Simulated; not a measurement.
All-electron atom: the polonium ion Po+ in [Xe] 4f14 5d10 6p3 7p2 (not the ground configuration). Method: scalar-relativistic Kohn-Sham, r2SCAN, spin-polarised, spherical densities, finite nucleus; open shells are filled with parallel spins first (spin-orbit coupling, left out, can overturn this in heavy ions); meta-GGA in the generalised Kohn-Sham scheme; Fermi nuclear charge, rms radius 5.5628 fm; computed with a radial shooting solver on a logarithmic mesh with Libxc functionals.

Local quantities along the radius. ELF = 1/(1 + alpha^2) is the electron localisation function; alpha = (tau - tau_W)/tau_unif compares the Pauli kinetic energy density with that of the uniform gas (summed over spins); -r V(r) is the screened charge that the Kohn-Sham potential of spin up presents (atomic units); r v_xc is r times the local exchange-correlation potential of spin up (hartree bohr, multiplicative part alone); s = |grad rho|/(2 (3 pi^2)^(1/3) rho^(4/3)) is the reduced gradient. tau is taken from the large components.

r (bohr),ELF,alpha,-r V(r),r v_xc,s
0.0005966,1.000,0.01977,83.73,-0.1281,1.214
0.0008282,1.000,0.02111,83.60,-0.1475,1.007
0.00115,0.999,0.02328,83.42,-0.1749,0.8542
0.001583,0.999,0.02666,83.18,-0.2106,0.7473
0.002198,0.999,0.03233,82.83,-0.2576,0.6737
0.003051,0.998,0.04209,82.36,-0.3156,0.6313
0.004235,0.996,0.06012,81.71,-0.3846,0.6173
0.005833,0.991,0.09553,80.86,-0.4611,0.6303
0.008097,0.969,0.1777,79.71,-0.5484,0.6700
0.01124,0.870,0.3859,78.20,-0.6347,0.7226
0.0156,0.563,0.8802,76.10,-0.5887,0.7171
0.02149,0.337,1.403,73.59,-0.6401,0.5244
0.02983,0.475,1.052,70.40,-0.7912,0.2982
0.04141,0.720,0.6229,66.47,-1.021,0.3209
0.05748,0.666,0.7089,61.58,-1.093,0.4540
0.07916,0.367,1.314,55.87,-1.023,0.4043
0.1099,0.527,0.9470,49.47,-1.318,0.2055
0.1525,0.705,0.6463,42.34,-1.511,0.3695
0.2118,0.332,1.419,34.60,-1.260,0.4401
0.2916,0.525,0.9512,27.39,-1.611,0.1511
0.4048,0.706,0.6452,20.37,-1.779,0.3829
0.562,0.357,1.341,14.43,-1.355,0.5703
0.7801,0.521,0.9597,10.21,-1.493,0.3387
1.083,0.666,0.7085,6.967,-1.446,0.5656
1.491,0.351,1.361,4.846,-1.148,0.8688
2.07,0.434,1.143,3.857,-1.220,0.9160
2.874,0.328,1.433,2.664,-0.6673,1.509
3.99,0.059,3.997,2.399,-0.8578,0.5591
5.494,0.660,0.7175,2.113,-0.9253,0.7623
7.627,0.541,0.9207,1.885,-0.8593,2.459
10.59,0.050,4.342,1.181,-0.1803,9.287
14.7,0.000,73.58,1.055,-0.05500,56.68

On this mesh the ELF has minima near r = 0.021, 0.079, 0.25, 0.66, 1.8, 3.4 bohr, which separate the shells, and maxima near 0.049 (0.74), 0.15 (0.71), 0.40 (0.71), 0.92 (0.68), 2.4 (0.54), 6.5 (0.69).

Run time: the calculation behind this took 0.29 s on one thread (processor not recorded).
